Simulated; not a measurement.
Er VIII, 61 electrons, occupied as [Kr] 4d10 4f8 5s2 5p5 (not the ground configuration).

All-electron calculation, non-relativistic Kohn-Sham, PBE, spin-polarised, spherical densities, point nucleus; open shells are filled with parallel spins first (spin-orbit coupling, left out, can overturn this in heavy ions); relativity is left out, which matters for an element this heavy. Program: a radial shooting solver on a logarithmic mesh with Libxc functionals.

Energy parts (hartree):
| part | energy |
|---|---|
| total | -12488.0128 |
| kinetic | 12484.7247 |
| electron-nucleus | -29421.8551 |
| Hartree | 4710.3000 |
| exchange-correlation | -261.1824 |

Orbitals (lengths in bohr, moments of r in powers of bohr; <r^-3> diverges for s and p1/2; r(90%) holds 90 % of the orbital's charge):
orbital	occ.	eigenvalue (hartree)	<r^-3>	r(90%)
1s up	1	-1968.105	-	0.0396
1s down	1	-1968.102	-	0.0396
2s up	1	-321.3191	-	0.145
2s down	1	-321.3122	-	0.145
2p up	3	-306.8861	10850	0.129
2p down	3	-306.8801	10850	0.129
3s up	1	-75.35820	-	0.354
3s down	1	-75.20853	-	0.354
3p up	3	-68.82240	2255	0.346
3p down	3	-68.68592	2261	0.346
3d up	5	-56.63563	390.7	0.318
3d down	5	-56.53738	391.7	0.318
4s up	1	-18.29365	-	0.774
4s down	1	-18.05282	-	0.775
4p up	3	-15.65700	514.9	0.797
4p down	3	-15.41725	512.2	0.798
4d up	5	-10.90812	77.00	0.854
4d down	5	-10.66976	76.44	0.856
5s up	1	-5.35906	-	1.70
5s down	1	-5.23564	-	1.72
4f up	7	-4.89140	14.18	1.04
4f down	1	-4.65574	13.97	1.06
5p up	3	-4.51936	96.37	1.84
5p down	2	-4.40946	92.68	1.86

The highest occupied level is 5p down at -119.99 eV. Virial ratio -V/T = 2.00026. The density falls to 0.001 e/bohr^3 at r = 2.70 bohr.

Cost: the calculation behind this took 0.27 s of wall time on one thread (processor not recorded).
